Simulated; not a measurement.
Reactions of C₂H₈ClNSi, SMILES `CCN[SiH2]Cl`.

Isolated molecules relaxed with PBE0-D4/def2-TZVP; ΔE leaves out vibrations. CBS: MP2 limit from def2 TZ/QZ plus the TZ coupled-cluster correction, frozen cores. This one scheme is used for every species. Functionals use def2-TZVPP. For Ge outer-core shells are correlated without core-valence functions, which leaves a few kJ/mol of doubt a bond. Scalar relativity is left out up to krypton. One conformer a species, not always the lowest.

```
                                                           reaction  HF/CBS(def2) (kcal/mol)  r2SCAN-D4 (kcal/mol)  CCSD(T)/CBS(def2) (kcal/mol)
 `CCN[SiH2]Cl` + `C=C[NH][GeH3]` → `C=C[N]([GeH3])[SiH2]Cl` + `CCN`                      2.4                   0.2                          -1.5
          `CCN[SiH2]Cl` + `CC[SiH2]S` → `CC[SiH2]SC` + `CN[SiH2]Cl`                      6.0                   4.8                           5.1
              `CCN[SiH2]Cl` + `C=C(N)O` → `C=C(O)NC` + `CN[SiH2]Cl`                      7.1                   7.6                           7.9
                  `CCN[SiH2]Cl` + `N=C=O` → `O=C=N[SiH2]Cl` + `CCN`                    -10.0                  -5.7                          -5.9
       `CCN[SiH2]Cl` + `[NH2][AlH2]` → `[AlH2][NH][SiH2]Cl` + `CCN`                     -1.6                  -0.1                          -0.4
                         `CCN[SiH2]Cl` + HCl → `Cl[SiH2]Cl` + `CCN`                     -8.2                  -7.3                          -6.4
`CCN[SiH2]Cl` + `F[Si](S)(Cl)Cl` → `F[Si](Cl)(Cl)S[SiH2]Cl` + `CCN`                      4.3                   0.3                           0.8
                      `CCN[SiH2]Cl` + `NCF` → `FCN[SiH2]Cl` + `CCN`                      3.0                   4.0                           3.8
```

Largest T1 diagnostic: 0.018, for `N=C=O`.

Wall-clock times of runs on species here (2 to 15 atoms): PBE0-D4/def2-TZVPP single point (19 runs), 0.2 to 9 s each on 2 to 4 threads, plus one NVIDIA H100 GPU for 3 of the runs; PBE0-D4/def2-TZVP vibrational analysis (15 runs), 1.5 s to 3.7 min each on 2 to 4 threads. They ran on various AMD EPYC, Arm Neoverse and Intel Xeon processors (where recorded). Some hosts and some GPUs were shared, so the times are rough. The program was a development build.
